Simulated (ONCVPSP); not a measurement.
## PBEsol ONCV dataset for La (Z = 57), scalar-relativistic all-electron reference.

ONCVPSP 4.0.1 was run on this input:

```
# ATOM AND REFERENCE CONFIGURATION
# atsym  z   nc   nv     iexc    psfile
  La 57.00    9    2  -116133      upf
#
#   n    l    f
    1    0    2.00
    2    0    2.00
    2    1    6.00
    3    0    2.00
    3    1    6.00
    3    2   10.00
    4    0    2.00
    4    1    6.00
    4    2   10.00
    5    0    2.00
    5    1    6.00
#
# PSEUDOPOTENTIAL AND OPTIMIZATION
# lmax
    3
#
#   l,   rc,      ep,       ncon, nbas, qcut
    0    2.00    0.00    3    7    5.00
    1    2.55    0.00    5    9    5.70
    2    2.30    0.14    4    8    4.30
    3    2.75    0.29    4    8    4.40
#
# LOCAL POTENTIAL
# lloc, lpopt,  rc(5),   dvloc0
    4    5    1.25    6.00
#
# VANDERBILT-KLEINMAN-BYLANDER PROJECTORs
# l, nproj, debl
    0    2    1.60
    1    2    3.30
    2    2    2.30
    3    2    3.50
#
# MODEL CORE CHARGE
# icmod, fcfact, rcfact
    3    2.75    1.00
#
# LOG DERIVATIVE ANALYSIS
# epsh1, epsh2, depsh
   -4.00    5.00    0.02
#
# OUTPUT GRID
# rlmax, drl
    6.00    0.01
#
# TEST CONFIGURATIONS
# ncnf
    4
# nvcnf
#   n    l    f
    4
    5    0    2.00
    5    1    6.00
    5    2    1.00
    6    0    2.00
#
    4
    5    0    2.00
    5    1    6.00
    5    2    1.00
    6    0    1.00
#
    3
    5    0    2.00
    5    1    6.00
    5    2    1.00
#
    3
    5    0    2.00
    5    1    6.00
    5    2    2.00
#
```

Command:

```bash
oncvpsp.x < La.dat > La.out
```

The program printed (shortened: citation, most of the input echo, consistency checks and plot data are left out):

```
ONCVPSP  (Optimized Norm-Conservinng Vanderbilt PSeudopotential)
scalar-relativistic version 4.0.1

#   n    l    f        energy (Ha)
    1    0    2.00    -1.4243344E+03
    2    0    2.00    -2.2747919E+02
    2    1    6.00    -2.0399620E+02
    3    0    2.00    -4.9325331E+01
    3    1    6.00    -4.1827831E+01
    3    2   10.00    -3.1050552E+01
    4    0    2.00    -1.0637798E+01
    4    1    6.00    -8.1986733E+00
    4    2   10.00    -4.6698979E+00
    5    0    2.00    -2.2679502E+00
    5    1    6.00    -1.6450846E+00

Reference configufation results
  iterations    21
  all-electron total energy (Ha)   -8.48869041D+03

Begin loop to  construct optimized pseudo wave functions
and semi-local pseudopoentials for all angular momenta

WARNING wellstate: negative energy specified for n= 6 l=  0
WARNING scattering state with energy  0.25000000
WARNING will be used for the first projector

   Wellstate for l =  0  n =  7
     eigenvalue =   0.2500
     asymptotic potential =   0.7500
     half-point radius =  3.5367

Calculating optimized projector #   1

 for l=   0

    Fraction of norm inside rc  0.833520
    Optimizing pswf for qcut=   5.01 a_B^-1,  ecut=  12.53 Ha
    Residual kinetic energy error=  5.31D-05 Ha

    Energy error per electron        Cutoff
         Ha          eV             Ha
         0.01000     0.27211        7.77
         0.00100     0.02721       10.06
         0.00010     0.00272       11.98
         0.00001     0.00027       35.83

Calculating optimized projector #   2

 for l=   0

    Fraction of norm inside rc  0.050864
    Optimizing pswf for qcut=   5.01 a_B^-1,  ecut=  12.53 Ha
    Residual kinetic energy error=  8.21D-05 Ha

    Energy error per electron        Cutoff
         Ha          eV             Ha
         0.01000     0.27211        7.40
         0.00100     0.02721       10.18
         0.00010     0.00272       12.34
         0.00001     0.00027       29.50

WARNING wellstate: moderately localized bound state found for n= 6 l=  1
WARNING scattering state with energy  0.05000000
WARNING will be used for the first projector

   Wellstate for l =  1  n =  7
     eigenvalue =   0.0500
     asymptotic potential =   0.5500
     half-point radius =  5.2215

Calculating optimized projector #   1

 for l=   1

    Fraction of norm inside rc  0.904428
    Optimizing pswf for qcut=   5.70 a_B^-1,  ecut=  16.24 Ha
    Residual kinetic energy error=  3.07D-06 Ha

    Energy error per electron        Cutoff
         Ha          eV             Ha
         0.01000     0.27211        6.34
         0.00100     0.02721       10.65
         0.00010     0.00272       13.17
         0.00001     0.00027       15.11

Calculating optimized projector #   2

 for l=   1

    Fraction of norm inside rc  0.092802
    Optimizing pswf for qcut=   5.70 a_B^-1,  ecut=  16.24 Ha
    Residual kinetic energy error=  3.62D-06 Ha

    Energy error per electron        Cutoff
         Ha          eV             Ha
         0.01000     0.27211        4.08
         0.00100     0.02721       10.38
         0.00010     0.00272       13.22
         0.00001     0.00027       15.48

WARNING wellstate: moderately localized bound state found for n= 5 l=  2
WARNING scattering state with energy  0.05000000
WARNING will be used for the first projector

   Wellstate for l =  2  n =  7
     eigenvalue =   0.0500
     asymptotic potential =   0.5500
     half-point radius =  7.6105

   Wellstate for l =  2  n =  8
     eigenvalue =   2.3500
     asymptotic potential =   2.8500
     half-point radius =  4.2067

Calculating optimized projector #   1

 for l=   2

    Fraction of norm inside rc  0.076105
    Optimizing pswf for qcut=   4.31 a_B^-1,  ecut=   9.28 Ha
    Residual kinetic energy error=  1.52D-05 Ha

    Energy error per electron        Cutoff
         Ha          eV             Ha
         0.01000     0.27211        4.42
         0.00100     0.02721        6.07
         0.00010     0.00272        7.38
         0.00001     0.00027       16.00

Calculating optimized projector #   2

 for l=   2

    Fraction of norm inside rc  0.080082
    Optimizing pswf for qcut=   4.31 a_B^-1,  ecut=   9.28 Ha
    Residual kinetic energy error=  1.11D-04 Ha

    Energy error per electron        Cutoff
         Ha          eV             Ha
         0.01000     0.27211        6.54
         0.00100     0.02721        7.63
         0.00010     0.00272       10.77
         0.00001     0.00027       45.48

WARNING wellstate: localized bound state found for n= 4 l= 3
WARNING this state with energy -1.00557977
WARNING will be used for the first projector

   Wellstate for l =  3  n =  8
     eigenvalue =   2.4944
     asymptotic potential =   2.9944
     half-point radius =  4.8334

Calculating optimized projector #   1

 for l=   3

    Fraction of norm inside rc  0.981627
    Optimizing pswf for qcut=   4.41 a_B^-1,  ecut=   9.71 Ha
    Residual kinetic energy error=  3.04D-02 Ha

    Energy error per electron        Cutoff
         Ha          eV             Ha
         0.01000     0.27211       18.21
         0.00100     0.02721       34.91
         0.00010     0.00272       45.87
         0.00001     0.00027       69.63

Calculating optimized projector #   2

 for l=   3

    Fraction of norm inside rc  0.127149
    Optimizing pswf for qcut=   4.41 a_B^-1,  ecut=   9.71 Ha
    Residual kinetic energy error=  2.78D-01 Ha

    Energy error per electron        Cutoff
         Ha          eV             Ha
         0.01000     0.27211       43.37
         0.00100     0.02721       49.65
         0.00010     0.00272       71.85

Construct Vanderbilt / Kleinmman-Bylander projectors

B matrix Hermiticity error, ll=   0
   1   2   -1.9559E-04

  Orthonormal projector coefficients  7.8557E+00  1.1786E+00

B matrix Hermiticity error, ll=   1
   1   2   -1.1226E-04

  Orthonormal projector coefficients  5.3225E+00  8.4687E-01

B matrix Hermiticity error, ll=   2
   1   2    6.4110E-05

  Orthonormal projector coefficients  3.8010E+00  7.8170E-01

B matrix Hermiticity error, ll=   3
   1   2   -2.4045E-04

  Orthonormal projector coefficients  5.7650E+01 -2.3534E+00

Model core correction analysis
  based on d2Exc/dn_idn_j

d2excae - all-electron derivatives

   -2.645033D-02   -2.380631D-02
   -2.380625D-02   -2.432252D-02

d2excps - pseudofunction derivatives with no core correction

   -3.454247D-02   -2.900224D-02
   -2.900300D-02   -2.749818D-02

rms 2nd derivative error    5.691470E-03

rmatch, rhocmatch    1.2148    3.2345

Teter function model core charge with specified parameters

d2excps - pseudofunction derivatives with core correction

   -3.151010D-02   -2.730986D-02
   -2.731027D-02   -2.650643D-02

rms 2nd derivative error    3.705528E-03

Pseudoatom total energy  -30.338137

Diagnostic tests using Vanderbilt-Kleinman-Bylander pseudopotentials
  1 or more projectors used as specified by nproj input data

   l    rcore       rmatch      e in        delta e   norm test  slope test

   0   2.0078413   2.0688037  -2.2679502   0.0000327   1.0001009   1.0001326
   0   2.0078413   2.0688037   0.2500000   0.0000466   1.0004165   1.0004165

   1   2.5506367   2.6280795  -1.6450846  -0.0000008   1.0000703   1.0000739
   1   2.5506367   2.6280795   0.0500000   0.0000127   1.0001468   1.0001468

   2   2.3040024   2.3739569   0.0500000   0.0000002   1.0001310   1.0001310
   2   2.3040024   2.3739569   2.3500000   0.0000680   1.0002245   1.0002245

   3   2.7569085   2.8406142  -1.0055798  -0.0000015   0.9993856   0.9993907
   3   2.7569085   2.8406142   2.4944202   0.0000443   1.0000350   1.0000350

 Testing for bound ghosts
   n   l    E NL Schr. Eq   E Basis Diag.   E Cutoff

   1   0       -2.267918       -2.267924     46.94

   2   1       -1.645085       -1.645075     60.99

   3   2       -0.858030       -0.857633     67.87

   4   3       -1.005581       -1.005456     51.41

 Testing for highly-localized positive-energy ghosts
       l    <radius>/rc     E Basis Diag.   E Cutoff

       0        0.205849        0.756948     46.94  WARNING - GHOST(+)

       3        0.736822       27.587191     51.41  WARNING - GHOST(+)

       3        0.739237       82.772078     51.41  WARNING - GHOST(+)

Test configuration 0

   n   l     f        eae           eps        diff
   1   0  2.0000-1424.33436387
   2   0  2.0000 -227.47919447
   2   1  6.0000 -203.99620033
   3   0  2.0000  -49.32533075
   3   1  6.0000  -41.82783096
   3   2 10.0000  -31.05055195
   4   0  2.0000  -10.63779778
   4   1  6.0000   -8.19867327
   4   2 10.0000   -4.66989787
   5   0  2.0000   -2.26795020   -2.26791750    3.27D-05
   5   1  6.0000   -1.64508459   -1.64508535   -7.63D-07

    Total energies and differences
      AE_ref= -8.48869041D+03  AE_tst= -8.48869041D+03  dif=  0.00D+00
      PS_ref= -3.03381369D+01  PS_tst= -3.03381369D+01  dif=  1.07D-14
      PSP excitation error= -1.07D-14

Test configuration 1

   n   l     f        eae           eps        diff
   1   0  2.0000-1423.47120850
   2   0  2.0000 -226.61389633
   2   1  6.0000 -203.13106047
   3   0  2.0000  -48.46231154
   3   1  6.0000  -40.96481728
   3   2 10.0000  -30.18704293
   4   0  2.0000   -9.77972624
   4   1  6.0000   -7.34117624
   4   2 10.0000   -3.81348155
   5   0  2.0000   -1.43131611   -1.43127892    3.72D-05
   5   1  6.0000   -0.82316012   -0.82293364    2.26D-04
   5   2  1.0000   -0.11402178   -0.11494564   -9.24D-04
   6   0  2.0000   -0.13616429   -0.13610309    6.12D-05

    Total energies and differences
      AE_ref= -8.48869041D+03  AE_tst= -8.49000440D+03  dif= -1.31D+00
      PS_ref= -3.03381369D+01  PS_tst= -3.16536605D+01  dif= -1.32D+00
      PSP excitation error=  1.54D-03

Test configuration 2

   n   l     f        eae           eps        diff
   1   0  2.0000-1423.68818955
   2   0  2.0000 -226.83009666
   2   1  6.0000 -203.34729219
   3   0  2.0000  -48.67852976
   3   1  6.0000  -41.18103484
   3   2 10.0000  -30.40322640
   4   0  2.0000   -9.99566334
   4   1  6.0000   -7.55704826
   4   2 10.0000   -4.02918585
   5   0  2.0000   -1.64585206   -1.64617683   -3.25D-04
   5   1  6.0000   -1.03697154   -1.03694734    2.42D-05
   5   2  1.0000   -0.31344216   -0.31452634   -1.08D-03
   6   0  1.0000   -0.30768502   -0.30772430   -3.93D-05

    Total energies and differences
      AE_ref= -8.48869041D+03  AE_tst= -8.48978392D+03  dif= -1.09D+00
      PS_ref= -3.03381369D+01  PS_tst= -3.14331589D+01  dif= -1.10D+00
      PSP excitation error=  1.52D-03

Test configuration 3

   n   l     f        eae           eps        diff
   1   0  2.0000-1423.94212535
   2   0  2.0000 -227.08295197
   2   1  6.0000 -203.60018336
   3   0  2.0000  -48.93130754
   3   1  6.0000  -41.43381071
   3   2 10.0000  -30.65597537
   4   0  2.0000  -10.24775846
   4   1  6.0000   -7.80901341
   4   2 10.0000   -4.28084273
   5   0  2.0000   -1.89461073   -1.89539613   -7.85D-04
   5   1  6.0000   -1.28345931   -1.28366321   -2.04D-04
   5   2  1.0000   -0.53877599   -0.53997731   -1.20D-03

    Total energies and differences
      AE_ref= -8.48869041D+03  AE_tst= -8.48938526D+03  dif= -6.95D-01
      PS_ref= -3.03381369D+01  PS_tst= -3.10343266D+01  dif= -6.96D-01
      PSP excitation error=  1.34D-03

Test configuration 4

   n   l     f        eae           eps        diff
   1   0  2.0000-1423.61043634
   2   0  2.0000 -226.74856748
   2   1  6.0000 -203.26597303
   3   0  2.0000  -48.59790544
   3   1  6.0000  -41.10041482
   3   2 10.0000  -30.32228036
   4   0  2.0000   -9.91607515
   4   1  6.0000   -7.47747992
   4   2 10.0000   -3.94948657
   5   0  2.0000   -1.57046315   -1.57146200   -9.99D-04
   5   1  6.0000   -0.96709161   -0.96711587   -2.43D-05
   5   2  2.0000   -0.26281797   -0.26352860   -7.11D-04

    Total energies and differences
      AE_ref= -8.48869041D+03  AE_tst= -8.48978185D+03  dif= -1.09D+00
      PS_ref= -3.03381369D+01  PS_tst= -3.14318656D+01  dif= -1.09D+00
      PSP excitation error=  2.29D-03
```

The run took about 5.3 s on one core of a shared server CPU.
